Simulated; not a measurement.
Values are calculated unless marked as measured or tabulated.
All-electron atom: the bromine ion Br2+ in [Ar] 3d10 4s2 4p3.

Level of theory: scalar-relativistic Kohn-Sham, BLYP, spin-polarised, spherical densities, finite nucleus; open shells are filled with parallel spins first; Fermi nuclear charge, rms radius 4.1629 fm (a radial shooting solver on a logarithmic mesh with Libxc functionals).

Energy parts (hartree):
total: -2605.61851
kinetic: 2662.16049
electron-nucleus: -6254.22897
Hartree: 1078.36675
exchange-correlation: -91.91679

Orbitals (lengths in bohr, moments of r in powers of bohr; <r^-3> diverges for s and p1/2):
orbital  occ.  eigenvalue (hartree)     <r^2>   <1/r>      <r>  <r^-3>
1s up       1             -490.4323  0.002461   35.66  0.04275       -
1s down     1             -490.4238  0.002461   35.66  0.04275       -
2s up       1             -64.58319   0.04236   7.897   0.1895       -
2s down     1             -64.57847   0.04236   7.897   0.1895       -
2p up       3             -57.07989   0.03349   7.730   0.1654    1357
2p down     3             -57.07192   0.03349   7.730   0.1654    1357
3s up       1              -9.61652    0.3500   2.594   0.5515       -
3s down     1              -9.60554    0.3497   2.594   0.5514       -
3p up       3              -7.24794    0.3731   2.441   0.5642   197.2
3p down     3              -7.23566    0.3723   2.442   0.5638   197.2
3d up       5              -3.32825    0.4325   2.153   0.5904   23.30
3d down     5              -3.31281    0.4275   2.158   0.5878   23.40
4s up       1              -1.57141     2.858  0.8356    1.587       -
4s down     1              -1.47180     2.882  0.8388    1.590       -
4p up       3              -1.06927     3.879  0.7111    1.841   19.06
4p down     0              -0.97245     4.066  0.7016    1.878   18.69

The highest occupied level is 4p up at -29.096 eV. For comparison, the ionisation energy in NIST's Atomic Spectra Database is 34.87 eV (measured). In exact Kohn-Sham theory the highest level is minus the ionisation energy, but local and semilocal functionals leave it too shallow, through self-interaction and a potential that decays too fast; potentials with the right tail come closer.

Timing: the calculation behind this took 0.27 s of wall time on one thread (processor not recorded).
